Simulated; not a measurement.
Input (RPA@PBE/cc-pVTZ):

Input:
```yaml
crystal:
  periodic: [false, false, false]
  atoms:
    - {symbol: F, position_ang: [-1.05857075, -0.21560565, 0.02076994]}
    - {symbol: C, position_ang: [0.00212202, 0.41286249, -0.01271567]}
    - {symbol: F, position_ang: [1.05629413, -0.22733482, -0.00712790]}
    - {symbol: H, position_ang: [0.00775742, 1.50928936, -0.04648432]}
basis:
  gaussian:
    orbitals: cc-pVTZ
hamiltonian:
  xc: pbe
total_charge: 1
magnetization: {spin_polarized: false}
correlation: {method: rpa, electrons: outside_noble_gas}
```

End of the output:

```
integrals: 0.05 GiB planned
642 factors; integrals over basis functions are off by at most 1.3e-3 eV
mean field: 0.29 GiB planned
mean field evaluation 1: about -6465.6266 eV, gradient 7.6e1 eV
mean field evaluation 2: about -6465.6179 eV, gradient 7.6e1 eV
mean field evaluation 4: about -6471.6901 eV, gradient 2.1e1 eV
mean field evaluation 8: about -6472.5140 eV, gradient 2.1e-1 eV
mean field evaluation 16: about -6472.5141 eV, gradient 2.8e-6 eV
mean field -6472.51406284 eV, -237.8605045816 hartree, gradient 2.8e-6 eV, S^2 0.000000; 0 other end points of the search recorded, 0 dependent functions left out
3 core orbitals not correlated
reference -6449.41303760 eV, -237.0115575627 hartree; 9, 9 occupied and 92, 92 virtual orbitals, 642 factors
Total energy: -6475.87869514 eV, -237.9841525380 hartree
```
